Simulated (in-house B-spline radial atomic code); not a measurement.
Radial electron density of Bh VI (Bh5+), [Rn] 5f14 (6d3/2)2. Computed with a radial B-spline atomic code at the basis-set limit: Dirac-Hartree-Fock, average of the jj configuration, Fermi nucleus of rms radius 5.97332 fm.

Columns: r (bohr), 4πr²n(r) (electrons per bohr), bar.

```
0.000187    6.649 #
0.000233    9.118 ##
0.000291    12.37 ###
0.000362    16.49 ###
0.000452    21.85 ####
0.000564    28.64 ######
0.000703    37.12 ########
0.000877    47.65 ##########
 0.00109    60.23 ############
 0.00136    75.43 ###############
  0.0017    93.15 ###################
 0.00212    112.6 #######################
 0.00264    132.9 ###########################
  0.0033      153 ###############################
 0.00411    169.9 ###################################
 0.00513    181.5 #####################################
 0.00639    185.4 ######################################
 0.00797      181 #####################################
 0.00994    170.5 ###################################
  0.0124    159.9 #################################
  0.0155    157.7 ################################
  0.0193    169.7 ###################################
   0.024    192.4 #######################################
    0.03    212.1 ###########################################
  0.0374    211.3 ###########################################
  0.0466    190.9 #######################################
  0.0581    176.4 ####################################
  0.0725    191.1 #######################################
  0.0904    214.9 ############################################
   0.113    201.9 #########################################
   0.141    159.3 #################################
   0.175    147.5 ##############################
   0.219    165.9 ##################################
   0.273      147 ##############################
    0.34    92.74 ###################
   0.424    64.77 #############
   0.529    65.04 #############
   0.659    56.96 ############
   0.822    39.48 ########
    1.03    24.96 #####
    1.28    14.94 ###
    1.59    7.434 ##
    1.99    2.743 #
    2.48   0.7611 
    3.09   0.1478 
    3.85   0.0175 
    4.81 0.0009843 
    5.99 2.23e-05
```

On this grid the curve has 5 maxima, near 0.00639, 0.03, 0.0904, 0.219, 0.529 bohr.

The 6p1/2 radial function P(r) = rR(r), positive near the nucleus, with its small component Q(r) (sign convention: Q ≈ (P' + κP/r)/2c):

```
r (bohr)         P           Q
0.000187  0.007364     0.01859
0.000291   0.01134     0.02497
0.000452   0.01643     0.03293
0.000703   0.02329     0.04284
 0.00109   0.03282     0.05472
  0.0017   0.04678     0.06859
 0.00264    0.0672     0.08298
 0.00411   0.09743     0.09528
 0.00639    0.1397         0.1
 0.00994    0.1912     0.08919
  0.0155    0.2306     0.05475
   0.024    0.2024   0.0002174
  0.0374   0.03166    -0.04909
  0.0581   -0.2394    -0.04656
  0.0904   -0.2682     0.01149
   0.141     0.216     0.03787
   0.219    0.3681     -0.0102
    0.34   -0.4367    -0.02329
   0.529   -0.3449     0.01366
   0.822    0.8819     0.01298
    1.28    0.9851  -0.0008269
    1.99    0.3164   -0.001679
    3.09   0.02869  -0.0002097
```

Cost: the calculation behind this took 1.3 s of wall time on one thread (processor not recorded).
